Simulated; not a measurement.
A nudged elastic band was laid between two geometries of B$_{2}$BrClH$_{2}$ (6 atoms, charge 0, multiplicity 1).

Method: RKS PBE-D4/def2-SVP.

```
movable images  : 7
climbing image  : yes
spring          : 5.0 eV/Å²
optimiser       : quadratic models (default)
start path      : IDPP
force threshold : 0.03 eV/Å
iteration limit : 60
end points      : relaxed
```

Initial state:

```xyz
6
Properties=species:S:1:pos:R:3
B -0.727 0.205 0.525
B 0.672 -0.034 -0.343
Cl 2.200 0.817 -0.279
Br 0.416 -1.511 -1.572
H -1.619 0.923 0.108
H -0.943 -0.400 1.561
```

Final state:

```xyz
6
Properties=species:S:1:pos:R:3
B -0.727 0.204 0.525
B 0.672 -0.031 -0.342
Cl 2.201 0.818 -0.279
Br 0.416 -1.508 -1.571
H -0.942 -0.404 1.559
H -1.619 0.921 0.108
```

Question: Which bonds break or form, and what moves?

Answer: No bond is made or broken. The dihedral H6–B1–B2–Br4 goes from 88 to -87°. The two ends are copies of one structure, up to a mirror image or an exchange of like atoms.

Question: Give the energies along the band, and the barrier.

Answer: The forces met the threshold. The highest image is number 4 of 0 to 8, 7.5 kcal/mol above the ends, which have the same energy within 2 meV. A vibrational analysis at the climbing image gives one clearly imaginary mode, 282i cm⁻¹: a first-order saddle point.

| image | path coordinate (Å) | energy (kcal/mol) | dihedral H6–B1–B2–Br4 (°) |
| --- | --- | --- | --- |
| 0 | 0.00 | 0.0 | 88 |
| 1 | 0.49 | 1.1 | 110 |
| 2 | 0.98 | 3.7 | 133 |
| 3 | 1.48 | 6.4 | 156 |
| 4 | 1.97 | 7.5 | 180 |
| 5 | 2.46 | 6.4 | -156 |
| 6 | 2.96 | 3.7 | -133 |
| 7 | 3.45 | 1.1 | -110 |
| 8 | 3.94 | 0.0 | -87 |

Question: What is the geometry of the highest image?

Answer: 
```xyz
6
Properties=species:S:1:pos:R:3
B -0.765 0.153 0.576
B 0.624 -0.107 -0.411
Cl 2.256 0.143 0.198
Br 0.424 -0.687 -2.236
H -1.888 -0.023 0.142
H -0.651 0.520 1.731
```

Question: What are the harmonic wavenumbers there?

Answer: 282i, 199, 222, 325, 455, 669, 889, 916, 987, 1160, 2520, 2613 cm⁻¹.

The run took 2.1 min on 1 thread of Intel(R) Xeon(R) Platinum 8375C CPU @ 2.90GHz (Ice Lake) (shared host), peak memory 0.14 GiB.
